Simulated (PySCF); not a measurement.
The dipole of `C=CC#CC(=O)OCC(F)(F)F` from its density and from atomic charges.

Coordinates (GFN2-xTB, Å) and charges (e) from the PBE0/pcSseg-1 density (PySCF):

| atom | x | y | z | Mulliken | IAO | Hirshfeld | ESP-fitted |
| --- | --- | --- | --- | --- | --- | --- | --- |
| C1 | 4.219 | 0.098 | 0.535 | -0.1006 | -0.2523 | -0.0504 | -0.3207 |
| C2 | 3.294 | 0.554 | 1.376 | -0.2630 | -0.1615 | -0.0273 | -0.1697 |
| C3 | 1.921 | 0.303 | 1.216 | +0.1604 | +0.0292 | -0.0014 | +0.2810 |
| C4 | 0.741 | 0.090 | 1.072 | +0.0109 | -0.0961 | -0.0592 | -0.5971 |
| C5 | -0.668 | -0.123 | 0.974 | +0.3334 | +0.5113 | +0.2131 | +1.0023 |
| O6 | -1.473 | 0.079 | 1.840 | -0.3776 | -0.4233 | -0.2319 | -0.5320 |
| O7 | -0.986 | -0.619 | -0.256 | -0.4757 | -0.3354 | -0.1050 | -0.3061 |
| C8 | -2.353 | -0.830 | -0.514 | +0.0013 | -0.1152 | -0.0178 | -0.3110 |
| C9 | -2.884 | 0.262 | -1.444 | +0.7553 | +0.8061 | +0.2551 | +0.6092 |
| F10 | -2.677 | 1.488 | -0.959 | -0.2582 | -0.2743 | -0.0897 | -0.1814 |
| F11 | -2.317 | 0.219 | -2.654 | -0.2638 | -0.2785 | -0.0968 | -0.1901 |
| F12 | -4.205 | 0.126 | -1.630 | -0.2683 | -0.2830 | -0.0930 | -0.2059 |
| H13 | 5.264 | 0.306 | 0.684 | +0.1361 | +0.1675 | +0.0632 | +0.1808 |
| H14 | 3.955 | -0.499 | -0.322 | +0.1386 | +0.1691 | +0.0617 | +0.1924 |
| H15 | 3.557 | 1.151 | 2.240 | +0.1447 | +0.1784 | +0.0676 | +0.1729 |
| H16 | -2.928 | -0.796 | 0.421 | +0.1668 | +0.1793 | +0.0479 | +0.1716 |
| H17 | -2.469 | -1.797 | -1.010 | +0.1597 | +0.1789 | +0.0636 | +0.2037 |

**Question.** Compute μ = Σ q r for each scheme (1 e·Å = 4.803 D) and compare with the dipole of the full density.

**Answer.** The full density gives (3.28, -1.57, -0.10) D, 3.64 D in size; dipole vectors point from the negative to the positive end.

```json
{"scheme": "Mulliken", "μx": "4.68", "μy": "-2.13", "μz": "0.57", "size (D)": "5.17", "share of the full size (%)": "142", "angle to the full dipole (°)": "8"}
{"scheme": "IAO", "μx": "3.53", "μy": "-2.37", "μz": "0.45", "size (D)": "4.28", "share of the full size (%)": "117", "angle to the full dipole (°)": "11"}
{"scheme": "Hirshfeld", "μx": "3.05", "μy": "-0.85", "μz": "-0.27", "size (D)": "3.18", "share of the full size (%)": "87", "angle to the full dipole (°)": "11"}
{"scheme": "ESP-fitted", "μx": "3.32", "μy": "-1.61", "μz": "-0.09", "size (D)": "3.69", "share of the full size (%)": "101", "angle to the full dipole (°)": "0"}
```

**Question.** Which set comes closest?

**Answer.** Length of the difference vector: ESP-fitted 0.05 D, Hirshfeld 0.78 D, IAO 1.00 D, Mulliken 1.64 D. Closest: ESP-fitted. 

**Question.** What is left for the Hirshfeld atoms' own dipoles?

**Answer.** The Hirshfeld atoms' densities add up to the full density, so μ = Σ q r + Σ (atomic dipoles). The atomic dipoles sum to (3.28, -1.57, -0.10) − (3.05, -0.85, -0.27) = (0.23, -0.72, 0.17) D, 0.78 D in size.

**Question.** With the origin at the mean of the coordinates, (0.000, 0.001, 0.092) Å, which are the largest single terms, by size, of the Mulliken dipole along the direction of the full one?

**Answer.** C9 -9.69, F12 +4.90, F10 +3.75, C2 -3.41, H13 +3.01 D; all 17 atoms together +5.12 D. The single terms depend on the origin, their sum doesn't.

**Question.** Give the size of the full dipole in other units.

**Answer.** 3.64 D = 1.433 au = 0.758 e·Å = 12.15 × 10⁻³⁰ C·m.

The structure is a single GFN2-xTB conformer in the gas phase; no vibrational or solvent corrections.

Conformer computed: `[CH2:1]=[CH:2][C:3]#[C:4][C:5](=[O:6])[O:7][CH2:8][C:9]([F:10])([F:11])[F:12]`: C4–C5–O7–C8 -178°, C5–O7–C8–C9 105°, O7–C8–C9–F10 -56°.

Run time: the PBE0/pcSseg-1 NMR shielding run behind this (17 atoms in its input) took 74 s of wall time on one thread (processor not recorded).
